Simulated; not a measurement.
The structure below was handed to an optimiser as a first guess. AlBr2 (intended: SMILES [Br][Al][Br]), every atom displaced at random, sigma 0.30 A.

```xyz
3

Al     0.0650    -0.5408    -0.1445
Br    -0.0100     1.9100    -1.6655
Br    -0.0550    -1.3692     1.8100
```
Charge 0, spin multiplicity 2.

Problem. Does this structure survive relaxation with B3LYP (VWN5)/def2-TZVP, unrestricted, and what comes out?

Solution. After 7 energy evaluations the energy has fallen by 26.7 kcal/mol and the intended bonds are there. The end point (C2v): minimum.

Final geometry:
```xyz
3

Al     0.1029    -0.5603    -0.5017
Br    -0.0262     1.6046    -1.2232
Br    -0.0767    -1.0443     1.7249
```

At the end point <S²> = 0.75. Bonds are judged by distance (1.2 times the sum of covalent radii, 1.32 for bridging hydrogen, 1.5 where pieces are held stiffly; atoms across a flat four-ring of two O, N, S or halogen bridges, and doubly bridged s-block atoms, are not joined).
